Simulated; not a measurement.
**Molecular dynamics of CH9BOSSi2**

Input:

```yaml
crystal:
  periodic: [false, false, false]
  atoms:
    - { symbol: C, position_ang: [0.035629, 0.123377, 1.827219] }
    - { symbol: B, position_ang: [1.12017, -0.467101, 0.907884] }
    - { symbol: Si, position_ang: [0.48052, -1.006876, -0.860196] }
    - { symbol: S, position_ang: [-1.035012, -2.531953, -0.884008] }
    - { symbol: Si, position_ang: [-0.589777, 0.925105, -1.467358] }
    - { symbol: O, position_ang: [-0.827806, 1.956862, -0.043681] }
    - { symbol: H, position_ang: [-0.353937, 1.024781, 1.181868] }
    - { symbol: H, position_ang: [0.347274, 0.482484, 2.82222] }
    - { symbol: H, position_ang: [-0.875304, -0.49786, 1.928641] }
    - { symbol: H, position_ang: [2.271234, -0.315485, 1.129414] }
    - { symbol: H, position_ang: [1.508939, -1.303904, -1.859824] }
    - { symbol: H, position_ang: [-0.279377, -3.418834, -0.164839] }
    - { symbol: H, position_ang: [0.122636, 1.715847, -2.470524] }
    - { symbol: H, position_ang: [-1.9483, 0.689551, -1.945846] }
    - { symbol: H, position_ang: [0.001411, 2.573106, -0.07167] }
basis:
  gaussian: { orbitals: STO-3G }
hamiltonian:
  xc: pbe
  dispersion: d4
md:
  timestep: 0.5
  n_steps: 480
  ensemble: nvt_langevin
  temperature: 500.0
  initial_velocities: maxwell_boltzmann
  seed: 338932
  friction: 0.001
scf:
  lower_state_search: "off"
```

Command:

```bash
$ dft run input.yaml --threads 1 --pin off --max-ram 2048MiB --backend cpu --events-out ev --progress --plain --runs-dir out
```

It starts from a relaxed structure.

Output, in part (step lines, the closing report, with atoms numbered from 0):

```
md step     0: t =     0.00 fs  T =   466.7 K  F+E_penalty+E_count = -30127.29175995 eV  E_kin = 0.904820 eV  (15 SCF iters)
[... lines left out ...]
Total energy: -30126.54566870 eV, -1107.1301328186 hartree
Atom 0 at    -0.592938    -0.277688     2.284520 Å, force     1.096088    -1.061651     0.331709 eV/Å
Atom 1 at     0.589920    -1.082504     1.489346 Å, force    -0.597680    -0.444373     0.359640 eV/Å
Atom 2 at     0.511855    -1.255483    -0.505029 Å, force     0.072104     0.710406    -0.686593 eV/Å
Atom 3 at    -1.275558    -2.397405    -1.129544 Å, force     0.917360     0.536431     0.380040 eV/Å
Atom 4 at     0.162261     1.004188    -1.268307 Å, force    -2.399382    -2.402753     2.331475 eV/Å
Atom 5 at    -0.129628     1.970088     0.197147 Å, force     0.480238    -0.096216    -0.315465 eV/Å
Atom 6 at    -0.547647     0.764889     1.892454 Å, force    -0.140608     0.299274    -0.155044 eV/Å
Atom 7 at    -0.453370    -0.287755     3.393301 Å, force     0.256047     0.300264    -0.464525 eV/Å
Atom 8 at    -1.644513    -0.622211     2.159703 Å, force     0.346979    -0.091137    -0.660464 eV/Å
Atom 9 at     1.548586    -1.546658     2.093260 Å, force    -0.825111     0.629566    -0.398517 eV/Å
Atom 10 at     1.750933    -1.823770    -1.187822 Å, force    -0.954707     0.341867     0.670985 eV/Å
Atom 11 at    -1.475037    -1.561624    -2.191920 Å, force    -0.126899    -0.054104    -0.142644 eV/Å
Atom 12 at     1.071147     1.575738    -2.139426 Å, force     1.693183     0.884651    -1.284367 eV/Å
Atom 13 at    -1.142565     0.926777    -1.990639 Å, force     0.627781     0.367612     0.422415 eV/Å
Atom 14 at     0.830622     2.000593     0.622067 Å, force    -0.445390     0.080162    -0.388647 eV/Å
Dipole moment:     0.292618     0.250867    -0.167383 e Å
```

The steps, from the saved trajectory:

```csv
time (fs),T (K),potential energy less start (eV)
0.0,467,0.000
8.0,276,0.412
16.0,210,0.559
24.0,291,0.414
32.0,267,0.427
40.0,288,0.369
48.0,205,0.504
56.0,166,0.578
64.0,297,0.331
72.0,276,0.405
80.0,231,0.512
88.0,206,0.558
96.0,221,0.548
104.0,304,0.459
112.0,345,0.378
120.0,306,0.462
128.0,246,0.576
136.0,270,0.540
144.0,350,0.403
152.0,305,0.504
160.0,258,0.605
168.0,221,0.663
176.0,299,0.544
184.0,344,0.490
192.0,368,0.430
200.0,288,0.637
208.0,317,0.603
216.0,425,0.384
224.0,380,0.538
232.0,319,0.650
240.0,277,0.746
```

The run went to its last step. The mean temperature of the second half is 37 % below the set value. A run of 0.24 ps of so small a system gives no equilibrium averages. Limits of this set-up: minimal basis.

The same pairs are bonded in the first frame and the last. Pairs count as bonded within 1.25 times the sum of covalent radii (0.12 Å more for H–H).

Last frame:

```xyz
15
Properties=species:S:1:pos:R:3
C -0.593 -0.278 2.284
B 0.590 -1.083 1.489
Si 0.512 -1.256 -0.505
S -1.276 -2.397 -1.129
Si 0.162 1.004 -1.268
O -0.130 1.970 0.197
H -0.548 0.765 1.893
H -0.453 -0.288 3.393
H -1.645 -0.622 2.160
H 1.549 -1.547 2.093
H 1.751 -1.824 -1.188
H -1.475 -1.562 -2.192
H 1.071 1.576 -2.139
H -1.143 0.927 -1.991
H 0.831 2.001 0.622
```

Run time: 18 min on 1 thread of Intel(R) Xeon(R) Platinum 8488C (Sapphire Rapids) (shared host), peak memory 0.11 GiB.
